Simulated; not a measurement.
Seven cases of atomisation energy with Al to Br (electronic energies, kcal/mol); geometries: B3LYP-D3(BJ)/def2-TZVP. The cases were drawn at random from those of this class that have a high level and all functionals, leaving out states under which another spin lies or may lie. Left out are anions, K, Ca, elements past Kr, ionisation of Li, Na and Mg, pi-pi* triplets of linear molecules and other triplets made from a closed-shell parent. Runs that doubt their state, and full CI more than 15 mEh from coupled cluster, are set aside; a case stays where another high level and all functionals remain. AFQMC serves as high level only in triple zeta or larger, with a steady walk, a bar under 0.8 kcal/mol and agreement with other high levels or trials where they ran; where none ran, an unstable determinant or (outside 3d species) a high T1 diagnostic also bars it, so strongly correlated cases are thinned. No case was kept or dropped by the size of a functional's miss. High levels with a bar over 0.5 kcal/mol are left out too, and the seventh case lies inside the range of the six. Affinities count positive where energy is released, gaps as the second state minus the first. r2SCAN is by the program in def2-TZVPD. High levels: P = CCSD(T)/CBS(cc-pV(T+d)Z,cc-pV(Q+d)Z) + [CCSDT(Q) - CCSD(T)]/cc-pV(D+d)Z + core + X2C; Q = CCSD(T)/CBS(cc-pV(T+d)Z,cc-pV(Q+d)Z) + [CCSDT(Q) - CCSD(T)]/cc-pV(T+d)Z + core + X2C; R = CCSD(T)/CBS(cc-pVQZ,cc-pV5Z) + [CCSDT(Q) - CCSD(T)]/cc-pVTZ + [CCSDTQ - CCSDT(Q)]/cc-pVDZ; S = CCSD(T)/CBS(def2-TZVPP,def2-QZVPP) + [CCSDT(Q) - CCSD(T)]/def2-SVP; T = CCSD(T)/CBS(def2-TZVPP,def2-QZVPP) + [CCSDT(Q) - CCSD(T)]/def2-TZVPP; U = CCSD(T)/CBS(def2-TZVPP,def2-QZVPP) + [CCSDT(Q) - CCSD(T)]/def2-TZVPP + [CCSDTQ - CCSDT(Q)]/def2-SVP. UHF or UKS for unpaired electrons; spin-orbit terms are left out. Correlated methods leave the cores frozen (noble-gas shells, and filled d and f shells in the p block). Rows without X2C or -DK are non-relativistic. CBS(X,Y): correlation extrapolated as X^-3, Hartree-Fock from the larger set (Q,5: extrapolated as (X+1)exp(-9√X)). A bracket is a step between two methods taken in the basis named. The functionals are non-relativistic, so their misses hold any scalar relativity. 'core' is core correlation in cc-pwCVTZ (1s frozen past Ne), 'X2C' scalar relativity in cc-pVTZ-DK, both at CCSD(T). Where a partner has so few electrons that a lower coupled-cluster level is exact, that level stands in. Spin-orbit terms, left out, reach several kcal/mol for Br and I, and more for heavier atoms. The UHF reference of C2H2Cl ([H]/[C]=C\Cl, doublet) is spin-contaminated (<S^2> up to 0.20 over the pure value in the sets run).

```tsv
case	r2SCAN	level	high level
C2H2Cl (SMILES C(=[C]/[H])/Cl, doublet)	431.1	P	425.0
BAsH4 (SMILES B[AsH2])	397.9	R	391.4
SeCl (SMILES [Se]Cl, doublet)	67.2	U	63.8
Al2H6 (SMILES [AlH3].[AlH3])	463.6	Q	464.5
SiAsH4 (SMILES [SiH3][AsH], doublet)	360.5	T	358.2
H6Si2O (silyloxysilane, SMILES [SiH3]O[SiH3])	691.8	P	699.0
CBr2Cl2 (dibromo(dichloro)methane, SMILES ClC(Br)(Cl)Br)	294.7	S	withheld
```

Fit a straight line from r2SCAN to the high level over the first six rows by least squares, predict the seventh, and compare with the calculation.

Means: r2SCAN 402.02, high level 400.32. Sxx = 202456, Sxy = 205681, slope 1.0159, intercept -8.09 kcal/mol; residual standard deviation 4.5 kcal/mol. Seventh row: 1.0159·(294.7) -8.09 = 291.3 kcal/mol. The calculation gave 289.0 kcal/mol: the line differs from it by +2.3, r2SCAN itself by +5.7.
